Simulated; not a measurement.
The numbers below are computed, except where a source is named.
Pu III, configuration [Rn] 5f6. Code: a radial shooting solver on a logarithmic mesh with Libxc functionals. Model: scalar-relativistic Kohn-Sham, Wu-Cohen GGA, spin-polarised, spherical densities, point nucleus; open shells are filled with parallel spins first (spin-orbit coupling, left out, can overturn this in heavy ions).

Normalised radial functions P(r) = r R(r), r in bohr:

r         6p down
0.001374   0.0038
0.001893   0.0062
0.002586   0.0102
0.003561   0.0167
0.004865   0.0266
0.006699   0.0423
0.009152   0.0643
0.0126     0.0944
0.01722    0.1280
0.02371    0.1561
0.03239    0.1560
0.04426    0.1012
0.06095   -0.0248
0.08326   -0.1703
0.1147    -0.2139
0.1566    -0.0419
0.2157     0.2421
0.2947     0.2716
0.4058    -0.1106
0.5544    -0.4519
0.7635    -0.2112
1.043      0.4377
1.437      0.8634
1.962      0.7721
2.681      0.4202
3.692      0.1345
5.044      0.0239
6.946      0.0017
9.49       0.0000

6p down: eigenvalue -34.188 eV, 4 radial nodes at r = 0.0578, 0.164, 0.377, 0.851 bohr, <r> = 1.78 bohr, 90 % of the charge inside 2.58 bohr.

Time and hardware: the calculation behind this took 0.52 s (wall time) on one thread of Arm Neoverse N1. The host was shared with other jobs, which can slow a run.
